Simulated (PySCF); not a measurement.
These are PBE-D3(BJ)/def2-TZVP // PBE0-D4/def2-TZVP in PySCF values and carry that method's errors. Isolated molecules, 0 K electronic values unless said otherwise. One relaxed conformer stands for a flexible species; it need not be the lowest. Delta-SCF ions had no search for a lower state. 

Reference species (SMILES): `B/C=C/C=C/N` (neutral, multiplicity 1).

| Quantity | Result |
|---|---|
| HOMO–LUMO gap | 2.81 eV |
| vertical ionisation energy (Delta-SCF) | 7.78 eV |

Changed species: `B/C=C/C(=C)N`.

Task: Give the shifts of the HOMO–LUMO gap and vertical ionisation energy (Delta-SCF).

Result: the HOMO–LUMO gap drops by 0.40 eV, to 2.41 eV; the vertical ionisation energy (Delta-SCF) rises by 0.53 eV, to 8.31 eV.
